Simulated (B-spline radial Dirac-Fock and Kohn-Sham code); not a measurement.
# The L2-M23M23 Auger spectrum of Ac⁴⁺

System: actinium as Ac⁴⁺, configuration 1s2 2s2 2p6 3s2 3p6 3d10 4s2 4p6 4d10 4f14 5s2 5p6 5d10 6s2 6p5.

Model: multi-electron Dirac-Fock with separately optimised hole states, Breit and Lamb-shift corrections added in first order. Program: a radial B-spline solver. The two-hole levels come from diagonalising the Coulomb interaction among the jj configurations; intensities are independent-particle Coulomb rates. Kinetic energies are from the vacuum level. No correlation. Open outer shells are spectators and are not coupled to the holes.

```
kinetic energy (eV)  J  leading jj holes (weight)  leading LS term (weight)  intensity (%)
             9609.1  0                M2M2 (1.00)                ³P0 (0.65)           27.6
            10360.2  2                M2M3 (1.00)                ¹D2 (0.68)           48.7
            10372.2  1                M2M3 (1.00)                ³P1 (1.00)           22.5
            11088.0  0                M3M3 (1.00)                ¹S0 (0.65)            0.7
            11111.6  2                M3M3 (1.00)                ³P2 (0.68)            0.4
```

The strongest line, by its leading LS label ¹D2, lies at 10360.2 eV. The mean weight of the leading component is 1.00 in jj and 0.73 in LS coupling, so jj labels describe these levels better.

Run: 98 s of CPU time on 1 thread of Neoverse-N1 (shared host), peak memory 0.65 GiB.

Values without a named source are computed, but for edge energies of neutral atoms, which are taken from tables.
